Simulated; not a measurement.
CH3FSn, singlet, at a GFN2-xTB geometry (such geometries of metal compounds can be far from the true shape) (core potentials on Sn).

The program was given this input:
Input:
```yaml
crystal:
  periodic: [false, false, false]
  atoms:
    - {symbol: Sn, position_ang: [0.00308051, -0.06999553, 0.39894181]}
    - {symbol: F, position_ang: [-0.51616396, -1.35906979, -1.12469428]}
    - {symbol: C, position_ang: [0.47150586, 1.65299782, -1.00287197]}
    - {symbol: H, position_ang: [0.52911049, 2.63157791, -0.51923793]}
    - {symbol: H, position_ang: [-0.29360930, 1.70487742, -1.78182082]}
    - {symbol: H, position_ang: [1.42691372, 1.47696210, -1.50655149]}
basis:
  gaussian:
    orbitals: def2-SV_P_.json
hamiltonian:
  xc: pbe0
```
The basis file holds def2-SV(P) in the JSON format of the Basis Set Exchange.

Problem. Predict the number of basis functions from the program with PBE0/def2-SV(P).

Solution. 60

Problem. Predict the total energy from PBE0/def2-SV(P).

Solution. -353.8100 Eh
